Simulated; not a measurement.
Consider the hydrogenolysis of the Al–Br bond: `[SiH3][CH2][AlH][Br]` + H₂ → `[AlH2][CH2][SiH3]` + HBr.

Computed with an electronic-structure code on PBE0-D4/def2-TZVP structures; ΔE is electronic, products minus reactants. CBS: MP2 limit from def2 TZ/QZ plus the TZ coupled-cluster correction, frozen cores. This one scheme is used for every species. Functionals use def2-TZVPP. For Br outer-core shells are correlated without core-valence functions, which leaves a few kJ/mol of doubt a bond. Scalar relativity is left out up to krypton. Each species was taken in one conformer, which may not be the lowest.

```json
{"level": "ωB97M-V", "ΔE (kJ/mol)": "154.4"}
{"level": "PBE", "ΔE (kJ/mol)": "148.3"}
{"level": "HF/CBS(def2)", "ΔE (kJ/mol)": "145.1"}
{"level": "MP2/CBS(def2)", "ΔE (kJ/mol)": "169.2"}
```

Problem. What does CCSD(T)/CBS give? (An estimate is asked.)

Solution. The calculation gave: +158.4 kJ/mol. The listed levels differ from it by -4.0, -10.1, -13.3, 10.8 kJ/mol.

Largest T1 diagnostic among the species: 0.010.

In def2-TZVPP, CCSD(T) changes the Hartree–Fock value by +6.5 kJ/mol (the triples alone add +3.0 kJ/mol) and MP2 changes it by +17.2 kJ/mol. The D4 term adds +6.6 kJ/mol with B3LYP and +3.8 kJ/mol with PBE0; it sums over pairs of atoms, weighted by their polarisabilities, and B3LYP, whose exchange is more repulsive, gets the larger term.

B3LYP here is the variant with VWN-RPA as its local correlation; programs differ in this.

CCSD(T)/CBS has its own doubt, a few kJ/mol and more with outer-core shells, so smaller differences from it don't rank the levels.

Wall times of runs on species here (2 to 10 atoms): PBE0-D4/def2-TZVPP single point (4 runs), 0.05 to 3.6 s each on 2 to 4 threads; PBE0-D4/def2-TZVP vibrational analysis (3 runs), 0.15 to 61 s each on 2 threads; wB97M-V/def2-TZVPP single point (4 runs), 0.15 to 14 s each on 2 to 4 threads; CCSD(T)/def2-TZVPP single point (4 runs), 0.1 s to 2.7 min each on 2 to 4 threads. They ran on various AMD EPYC, Arm Neoverse and Intel Xeon processors (where recorded). Some hosts were shared, and the program was a development build.
